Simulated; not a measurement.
AlCl$_{4}$, charge -1, singlet, geometry from GFN2-xTB (such geometries of metal compounds can be far from the true shape) (a gas-phase anion).

Here is a job for the program.
Input:
```yaml
crystal:
  periodic: [false, false, false]
  atoms:
    - {symbol: Cl, position_ang: [-1.65839443, -0.37089430, -1.25730454]}
    - {symbol: Al, position_ang: [0.00000000, 0.00000000, 0.00000000]}
    - {symbol: Cl, position_ang: [0.00812152, 2.03452580, 0.57383638]}
    - {symbol: Cl, position_ang: [1.78590719, -0.44613033, -1.03930391]}
    - {symbol: Cl, position_ang: [-0.13563427, -1.21750117, 1.72277208]}
basis:
  gaussian:
    orbitals: 6-31G__.json
    fitting: {mean_field: cc-pVTZ-JKFIT, correlation: cc-pVTZ-RIFIT}
total_charge: -1
magnetization: {spin_polarized: false}
correlation: {method: ccsd}
```
The basis file holds 6-31G** in the JSON format of the Basis Set Exchange.

Question: What does this run give for the coupled-cluster correlation energy (without the perturbative part), total energy, T1 diagnostic, MP2 correlation energy, number of basis functions?

Answer: 
```
Property                                                                   Result
------------------------------------------------------------------  -------------
coupled-cluster correlation energy (without the perturbative part)     -0.6161 Eh
total energy                                                        -2080.8425 Eh
T1 diagnostic                                                               0.007
MP2 correlation energy                                                 -0.5674 Eh
number of basis functions                                                      95
```

The 25 core orbitals are not correlated.
